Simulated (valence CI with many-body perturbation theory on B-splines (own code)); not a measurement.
**Level structure of Fr XXV**

Computed by configuration interaction combined with many-body perturbation theory (CI+MBPT): three valence electrons over a frozen Dirac-Fock core [Kr] 4d10 4f14, radial functions for each j: 9 s, 9 p, 8 d, 6 f, 3 g, 1 h, with the one-electron correlation potential Σ1 (screened to all orders), the two-electron term Σ2, the three-electron term Σ3, Breit, model QED; selected single and double excitations, second order for the rest, scaled by the run's own slope (own B-spline code, finite nucleus).

No measured levels were compared; by estimate levels hold to about 250 cm⁻¹ or 0.2 % of their energy and the worst to 1 %, as in measured heavy ions of charge 2 to 7. The list stops below the first excitations out of the core.

Levels 1 to 6 of 6, with energies above the lowest level, (5s^2 5p1/2) J=1/2. "Leading %" is the weight of the configuration and term that name the level; weights of strongly mixed levels are sums over their largest components and can fall short, so below about 35 % the name and the second component can differ from the true leading terms, or belong to a minority configuration. In the jj column 3d3/2^4 stands for four electrons in 3d with j = 3/2.

```
No.  Configuration  Term    J  E (cm⁻¹)  Leading %  Second component             Leading jj
  1         5s2 5p   2P°  1/2         0        100                       5s^2 5p1/2 (100 %)
  2         5s2 5p   2P°  3/2    383840         99                        5s^2 5p3/2 (99 %)
  3         5s 5p2    4P  1/2    453750         58    28 % 5s 5p2 2S      5s 5p1/2^2 (98 %)
  4         5s 5p2    4P  3/2    781760         91     7 % 5s 5p2 2D  5s 5p1/2 5p3/2 (99 %)
  5         5s 5p2    2D  5/2    818310         57    42 % 5s 5p2 4P  5s 5p1/2 5p3/2 (98 %)
  6         5s 5p2    2D  3/2    867110         65    30 % 5s 5p2 2P  5s 5p1/2 5p3/2 (96 %)
```

The ionisation energy to 5s2 1S_0 of the next ion comes out as 707.62 eV (NIST: 720 ± 40 eV (theoretical)). All 6 levels together are meant to be complete up to 874940 cm⁻¹.

Run time: the calculation behind this took 63 s on one thread of Intel Xeon 6975P-C (Granite Rapids). The host was shared with other jobs, which can slow a run.
